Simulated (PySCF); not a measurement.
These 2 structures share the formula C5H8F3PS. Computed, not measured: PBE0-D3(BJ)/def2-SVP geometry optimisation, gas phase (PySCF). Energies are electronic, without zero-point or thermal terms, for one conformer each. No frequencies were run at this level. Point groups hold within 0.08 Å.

Question: Order them by energy at this level, lowest first, and give relative energies in kcal/mol.
A. `[CH3:1][S:2][CH2:3][P:4]([CH3:5])[C:6]([F:7])=[C:8]([F:9])[F:10]` with C1–S2–C3–P4 -177°, S2–C3–P4–C5 54°, C3–P4–C6–F7 129°
B. `[CH3:1]/[CH:2]=[CH:3]/[P@@:4]([CH3:5])(=[S:6])[C:7]([F:8])([F:9])[F:10]` with C2–C3–P4–C5 -131°

Answer: B (0.0), A (43.3).

```json
{"SMILES": "C/C=C/[P@@](C)(=S)C(F)(F)F", "E (Eh)": "-1233.06948", "E rel (kcal/mol)": "0.0", "dipole (D)": "4.31", "point group": "C1", "A, B, C (MHz)": "1197, 730.8, 615.2"}
{"SMILES": "CSCP(C)C(F)=C(F)F", "E (Eh)": "-1233.00050", "E rel (kcal/mol)": "43.3", "dipole (D)": "2.69", "point group": "C1", "A, B, C (MHz)": "1136, 738.1, 564.1"}
```

How do the relative energies change in single points at KT2/pcSseg-1 (no added dispersion term) on the same geometries?

```
                    SMILES  PBE0-D3(BJ)/def2-SVP (kcal/mol)  KT2/pcSseg-1 (kcal/mol)  shift
C/C=C/[P@@](C)(=S)C(F)(F)F                              0.0                      0.0    0.0
         CSCP(C)C(F)=C(F)F                             43.3                     45.2   +1.9
```

Each column counts from its own lowest isomer. The order is unchanged; the largest shift is 1.9 kcal/mol.

Wall times with 18 atoms in the input: KT2/pcSseg-1 NMR shielding (2 runs), 93 s to 1.7 min each; PBE0-D3(BJ)/def2-SVP geometry optimisation (2 runs), 6.5 to 7.2 min each. They ran on one thread of Arm Neoverse N1. The times give a sense of scale, and aren't a controlled comparison. The hosts were shared with other jobs.
